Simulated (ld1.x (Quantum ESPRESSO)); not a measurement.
Ra (Z = 88): RRKJ pseudisation with PBE, scalar-relativistic reference atom.

The input file (ld1.x (Quantum ESPRESSO) 7.5):

```
&input
   title='Ra', zed=88., rel=1, dft='PBE', iswitch=3,
   config='[Rn] 6d0 7s2 7p0',
   nld=3, rlderiv=4.45, eminld=-2.0, emaxld=5.0, deld=0.02
 /
 &inputp
   pseudotype=2, tm=.false., rho0=0.005, lloc=-1, rcloc=3.95,
   nlcc=.false.,
   file_pseudopw='Ra.UPF', file_wfcaegen='ae.wfc', file_wfcncgen='nc.wfc', file_beta='beta', file_chi='chi'
 /
3
7S  1  0   2.00   0.00  2.95  2.95  0.0
7P  2  1   0.00   0.00  3.45  3.45  0.0
6D  3  2   0.00   0.00  4.10  4.10  0.0
 &test
   configts(1)='6d0 7s2 7p0'
 /
```

Command:

```bash
ld1.x < Ra.in > Ra.out
```

Output (shortened: banner, matrices, multipoles, cross overlaps and the repeated all-electron block are left out):

```
[... start of the log left out ...]
     s(3S/3S) =  1.000000  <r> =   0.1578  <r2> =    0.0285  r(max) =   0.1455
     s(3P/3P) =  1.000000  <r> =   0.1611  <r2> =    0.0301  r(max) =   0.1474
     s(4S/4S) =  1.000000  <r> =   0.3438  <r2> =    0.1333  r(max) =   0.3239
     s(4P/4P) =  1.000000  <r> =   0.3687  <r2> =    0.1543  r(max) =   0.3448
     s(3D/3D) =  1.000000  <r> =   0.1463  <r2> =    0.0250  r(max) =   0.1207
     s(5S/5S) =  1.000000  <r> =   0.7314  <r2> =    0.5980  r(max) =   0.6857
     s(5P/5P) =  1.000000  <r> =   0.8256  <r2> =    0.7653  r(max) =   0.7673
     s(4D/4D) =  1.000000  <r> =   0.3842  <r2> =    0.1700  r(max) =   0.3491
     s(6S/6S) =  1.000000  <r> =   1.6739  <r2> =    3.1346  r(max) =   1.5260
     s(5D/5D) =  1.000000  <r> =   0.9957  <r2> =    1.1296  r(max) =   0.8804
     s(4F/4F) =  1.000000  <r> =   0.3877  <r2> =    0.1772  r(max) =   0.3081
     s(6P/6P) =  1.000000  <r> =   2.0958  <r2> =    4.9617  r(max) =   1.8407
     s(6D/6D) =  1.000000  <r> =   4.3018  <r2> =   22.5470  r(max) =   3.0349
     s(7S/7S) =  1.000000  <r> =   4.7377  <r2> =   25.3693  r(max) =   4.0966
     s(7P/7P) =  1.000000  <r> =   6.9204  <r2> =   54.6808  r(max) =   5.7412

     ------------------------ End of All-electron run ------------------------

     --------------------- Generating NC pseudopotential ---------------------

      Generating local potential from pseudized AE potential:
      Matching radius rcloc =   3.9500

      Local pseudo, rcloc= 3.946 Estimated cut-off energy=     1.54 Ry
     Message from routine compute phi:
     negative determinant

      ld=   0.693709 f2ae -0.335114 faenor  0.099333
           0        1288        1287   99.252110668426212

 %%%%%%%%%%%%%%%%%%%%%%%%%%%%%%%%%%%%%%%%%%%%%%%%%%%%%%%%%%%%%%%%%%%%%%%%%%%%%%
     Error in routine compute_chi (1):
     n is too large
 %%%%%%%%%%%%%%%%%%%%%%%%%%%%%%%%%%%%%%%%%%%%%%%%%%%%%%%%%%%%%%%%%%%%%%%%%%%%%%

     stopping ...
```

The run stopped because the Bessel-function wave could not be built (negative determinant in compute_phi), and the routine for χ then failed on it.

The run took about 0.19 s on one core of a shared server CPU.
